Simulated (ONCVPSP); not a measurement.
Configuration tests for Pu (Z = 94) (ONCV)

* Element: Pu
* Generator: ONCVPSP 4.0.1
* Type: optimised norm-conserving Vanderbilt (ONCV)
* Functional: PBE
* Relativity: scalar-relativistic
* Frozen core: [Xe] 4f14 5d10
* Valence charge: 16
* Reference configuration: 5f6 6s2 6p6 7s2
* Partial waves: 6s+7s: rc 2.40 bohr, ncon 4, nbas 8, qcut 4.2 1/bohr, 3 projectors, debl 1.8 Ha; 6p: rc 2.60 bohr, ncon 4, nbas 8, qcut 4.1 1/bohr, 3 projectors, debl 0.5 Ha; d scattering state at 0.12 Ha: rc 2.00 bohr, ncon 5, nbas 9, qcut 4.8 1/bohr, 2 projectors, debl 1.1 Ha; 5f: rc 1.70 bohr, ncon 4, nbas 9, qcut 12 1/bohr, 3 projectors, debl 3.9 Ha
* Local potential: polynomial inside 1.45 bohr (lpopt 5, dvloc0 6 Ha)
* Core correction: Teter function, fcfact 4.25, rcfact 1.7

In the p channel the program set the typed energies aside and used -0.822, 0.250, 0.750 Ha. In the d channel the program set the typed energies aside and used 0.050, 1.150 Ha.

Energies are relative to the spin-unpolarised reference configuration 5f6 6s2 6p6 7s2; without spin polarisation the order of configurations can differ from experiment. Not all tests gave a result: 1 of 4 tests not solved or not reliable.

```
valence configuration  charge  ΔE all-electron (eV)  error AE − PS (meV)
      5f6 6s2 6p6 7s1      +1                 6.329                 -6.6
      5f6 6s2 6p6 7s0      +2                18.049                  -33
  5f6 6s2 6p6 7s0 7p2       0                 6.226                  -21
```

Timing: the ONCVPSP run behind this took 9.4 s of wall time on one thread (processor not recorded).
